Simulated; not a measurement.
Reactions of BH4NO2 (`NB(O)O`).

Program: an electronic-structure code. Geometries: PBE0-D4/def2-TZVP. ΔE: electronic, gas phase. CCSD(T)/CBS adds triple-zeta CCSD(T) − MP2 to the extrapolated MP2 energy (def2 sets, frozen cores). Small cases extrapolate CCSD(T) itself. No spin–orbit coupling; open shells (•) take unrestricted orbitals. Spin–orbit coupling would lower the free atoms: a little for B, O. def2 core potentials past Kr. Bonds to Se, Te are less sure, by a few kJ/mol each and by 10 to 20 or more in all where they break to atoms, as the def2 sets lack core-valence functions. Scalar relativity is left out up to krypton. One conformer a species, not always the lowest.

| reaction | HF/CBS(def2) (kcal/mol) | CCSD/CBS(def2) (kcal/mol) | CCSD(T)/CBS(def2) (kcal/mol) |
| --- | --- | --- | --- |
| `NB(O)O` → B• + 4 H• + N• + 2 O• | 560.2 | 776.5 | 790.5 |
| `NB(O)O` + `C=N` → `C=NB(N)O` + H₂O | 18.2 | 15.4 | 14.9 |
| `NB(O)O` + CH₃NH₂ → `NCB(N)O` + H₂O | 31.1 | 24.4 | 23.4 |
| `NB(O)O` + BH₃ → `BB(N)O` + H₂O | 39.1 | 32.7 | 31.9 |
| `NB(O)O` + H–F → `NB(O)F` + H₂O | -6.9 | -5.1 | -4.9 |
| `NB(O)O` + H₂S → `OB(O)S` + NH₃ | 11.6 | 9.0 | 8.1 |
| `NB(O)O` + `O=C/C=C\O` → `O[B-]1(O)OC=CC=[O+]1` + NH₃ | 1.5 | 0.4 | 0.0 |
| `NB(O)O` + `FC(F)(F)[TeH]` → `OB(O)[Te]C(F)(F)F` + NH₃ | 15.4 | 9.9 | 8.5 |
| `NB(O)O` + `FC(F)(F)[SeH]` → `OB(O)[Se]C(F)(F)F` + NH₃ | 12.6 | 7.9 | 6.7 |
| `NB(O)O` + NH₃ → `NB(N)O` + H₂O | 10.3 | 8.4 | 8.4 |

Largest T1 diagnostic: 0.018, for `O=C/C=C\O`.

Extrapolated directly: `NB(O)O` → B• + 4 H• + N• + 2 O•.

Wall-clock times of runs on species here (2 to 13 atoms): PBE0-D4/def2-TZVP relaxation (20 runs), 0.6 to 52 s each on 2 to 4 threads, plus one NVIDIA H100 GPU for 3 of the runs; PBE0-D4/def2-TZVP vibrational analysis (16 runs), 0.8 s to 2.7 min each on 2 to 4 threads. They ran on various AMD EPYC, Arm Neoverse and Intel Xeon processors (where recorded). Some hosts and some GPUs were shared with other jobs. The program was a development build.
